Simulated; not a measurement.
All-electron atom: Pu46+ in [Kr] 4d10 4f2 (the NIST ground configuration).

Calculated with a radial shooting solver on a logarithmic mesh with Libxc functionals: scalar-relativistic Kohn-Sham, PBEsol, spin-polarised, spherical densities, finite nucleus; open shells are filled with parallel spins first (spin-orbit coupling, left out, can overturn this in heavy ions); Fermi nuclear charge, rms radius 5.8948 fm.

Energy parts (hartree):
total: -28181.3061
kinetic: 33633.5675
electron-nucleus: -67833.9717
Hartree: 6416.5003
exchange-correlation: -397.4022

Orbitals (lengths in bohr, moments of r in powers of bohr):
| orbital | occ. | eigenvalue (hartree) | <r^4> | <r> |
|---|---|---|---|---|
| 1s up | 1 | -4564.895 | 1.749e-07 | 0.01323 |
| 1s down | 1 | -4564.895 | 1.749e-07 | 0.01323 |
| 2s up | 1 | -922.6853 | 0.00002368 | 0.05551 |
| 2s down | 1 | -922.6789 | 0.00002368 | 0.05551 |
| 2p up | 3 | -774.7719 | 0.00002199 | 0.05200 |
| 2p down | 3 | -774.7661 | 0.00002199 | 0.05200 |
| 3s up | 1 | -290.6512 | 0.0008122 | 0.1425 |
| 3s down | 1 | -290.5126 | 0.0008112 | 0.1425 |
| 3p up | 3 | -249.6142 | 0.0009711 | 0.1468 |
| 3p down | 3 | -249.4669 | 0.0009697 | 0.1468 |
| 3d up | 5 | -215.4718 | 0.0007412 | 0.1335 |
| 3d down | 5 | -215.3573 | 0.0007396 | 0.1334 |
| 4s up | 1 | -124.0840 | 0.01320 | 0.2937 |
| 4s down | 1 | -123.8986 | 0.01323 | 0.2939 |
| 4p up | 3 | -109.6233 | 0.01699 | 0.3111 |
| 4p down | 3 | -109.4534 | 0.01703 | 0.3112 |
| 4d up | 5 | -96.22615 | 0.01829 | 0.3123 |
| 4d down | 5 | -96.05530 | 0.01834 | 0.3125 |
| 4f up | 2 | -83.67849 | 0.01421 | 0.2894 |
| 4f down | 0 | -83.46991 | 0.01429 | 0.2897 |

The highest occupied level is 4f up at -2277.0 eV. The electron density at the nucleus is 8.005e+06 e/bohr^3 (large components only). Spin moment in Bohr magnetons: 2. Summed over all electrons, <r^2> = 2.590 bohr^2, which gives a Langevin (diamagnetic) susceptibility term of -2.05 x 10^-6 cm^3/mol. The spin density at the nucleus is -46.9 e/bohr^3 (1s 0.1, 2s -13.0, 3s -107.7, 4s 73.7).

Run time: the run behind this took 0.19 s (wall time) on one thread (processor not recorded).
